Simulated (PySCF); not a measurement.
Highest occupied level (eV) of eight silicon and germanium compounds: PBE beside HF, computed with PySCF for isolated molecules in the bases named; differences from unrounded values. The eight are the first of their class met in an unordered collection, after screening for sound electronic states; none was chosen by its value. Each molecule has one DFT geometry for both levels.

```
molecule                                                                                                     basis      HF    PBE  difference
-------------------------------------------------------------------------------------------------------  ---------  ------  -----  ----------
CH6GeOSi, SMILES C[O][Ge][SiH3] (connectivity only; charge and spin as stated), neutral, multiplicity 1  def2-TZVP   -8.40    [?]         [?]
C3H8O2Si, SMILES CC(=O)C[SiH2]O                                                                          def2-TZVP  -11.49  -6.12        5.38
C2H8OSi3, SMILES C1[Si@@H]([Si@@H]([SiH3])C=1)O                                                          def2-TZVP   -9.68  -6.12        3.56
CH7F2NSi2, SMILES NC([SiH2]F)[SiH2]F                                                                     def2-TZVP  -10.45  -5.71        4.74
CH6ClFOSi2, SMILES O[Si@@](Cl)(C)[SiH2]F                                                                 def2-TZVP  -11.00    [?]         [?]
C2H8F2Si2, SMILES C(C[SiH2][SiH3])(F)F                                                                   def2-TZVP  -11.02    [?]         [?]
C3H11NSi2, SMILES C=C([SiH3])C[SiH2]N                                                                    def2-TZVP   -9.48  -5.87        3.61
ClH6NSi3, SMILES Cl[SiH]1[SiH2]N[SiH2]1                                                                  def2-TZVP   -9.62  -6.20        3.42
```

Problem. Complete the blanks. (Estimate from the structure and the level; the computed values follow.)

Solution. 
- CH6ClFOSi2, SMILES O[Si@@](Cl)(C)[SiH2]F, PBE: -6.79
- CH6ClFOSi2, SMILES O[Si@@](Cl)(C)[SiH2]F, difference: 4.20
- C2H8F2Si2, SMILES C(C[SiH2][SiH3])(F)F, PBE: -7.20
- C2H8F2Si2, SMILES C(C[SiH2][SiH3])(F)F, difference: 3.82
- CH6GeOSi, SMILES C[O][Ge][SiH3] (connectivity only; charge and spin as stated), neutral, multiplicity 1, PBE: -5.33
- CH6GeOSi, SMILES C[O][Ge][SiH3] (connectivity only; charge and spin as stated), neutral, multiplicity 1, difference: 3.07

PBE lies below HF in 0 and above it in 8 of the eight; the mean signed difference is 3.97 and the largest 5.38 eV.
